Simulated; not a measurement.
Sg IX, configuration [Rn] 5f12.

Method: scalar-relativistic Kohn-Sham, SCAN, spin-polarised, spherical densities, finite nucleus; open shells are filled with parallel spins first (spin-orbit coupling, left out, can overturn this in heavy ions); meta-GGA in the generalised Kohn-Sham scheme; Fermi nuclear charge, rms radius 5.97 fm (estimated from 0.836 A^(1/3) + 0.57 fm); computed with a radial shooting solver on a logarithmic mesh with Libxc functionals.

Energy parts (hartree):
total: -40444.4913
kinetic: 51247.6478
electron-nucleus: -105317.9502
Hartree: 14236.6986
exchange-correlation: -610.8875

Orbitals (lengths in bohr, moments of r in powers of bohr; r(max) is where P^2 peaks):
orbital  occ.  eigenvalue (hartree)  <1/r>       <r^4>    r(max)
1s up       1             -6099.766  163.2   8.801e-08  0.006074
1s down     1             -6099.766  163.2   8.801e-08  0.006074
2s up       1             -1214.225  38.59  0.00001111   0.03811
2s down     1             -1214.224  38.59  0.00001111   0.03811
2p up       3             -947.1831  29.10  0.00001217   0.03431
2p down     3             -947.1818  29.10  0.00001217   0.03431
3s up       1             -324.0489  13.94   0.0003919    0.1093
3s down     1             -324.0362  13.94   0.0003919    0.1093
3p up       3             -251.9628  11.36   0.0005379    0.1160
3p down     3             -251.9473  11.36   0.0005379    0.1160
3d up       5             -202.7645  10.31   0.0004282   0.09583
3d down     5             -202.7496  10.31   0.0004281   0.09582
4s up       1             -92.94829  6.104    0.007419    0.2424
4s down     1             -92.93734  6.104    0.007419    0.2424
4p up       3             -69.50906  5.122     0.01133    0.2663
4p down     3             -69.49998  5.122     0.01133    0.2663
4d up       5             -50.67317  4.600     0.01386    0.2689
4d down     5             -50.66180  4.600     0.01384    0.2689
4f up       7             -32.44321  4.250     0.01323    0.2284
4f down     7             -32.42461  4.250     0.01321    0.2285
5s up       1             -25.88547  2.854      0.1136    0.4876
5s down     1             -25.81960  2.859      0.1131    0.4873
5p up       3             -18.24390  2.394      0.1960    0.5517
5p down     3             -18.15983  2.397      0.1957    0.5511
5d up       5             -11.53612  2.042      0.3458    0.6082
5d down     5             -11.45097  2.042      0.3475    0.6076
5f up       7              -5.32341  1.593      0.9903    0.6915
5f down     5              -5.25442  1.588       1.013    0.6927
6s up       1              -7.36020  1.286       2.067    0.9862
6s down     1              -7.33423  1.279       2.089    0.9872
6p up       3              -5.33292  1.030       4.325     1.173
6p down     3              -5.31975  1.029       4.340     1.175

The highest occupied level is 5f down at -142.98 eV. For comparison, the ionisation energy in NIST's Atomic Spectra Database is 152 eV (theoretical). In exact Kohn-Sham theory the highest level is minus the ionisation energy, but local and semilocal functionals leave it too shallow, through self-interaction and a potential that decays too fast; potentials with the right tail come closer. Spin moment in Bohr magnetons: 2. Summed over all electrons, <r^2> = 33.18 bohr^2, which gives a Langevin (diamagnetic) susceptibility term of -26.3 x 10^-6 cm^3/mol. The electron density at the nucleus is 2.34e+07 e/bohr^3 (large components only).

Timing: the run behind this took 0.29 s of wall time on one thread (processor not recorded).
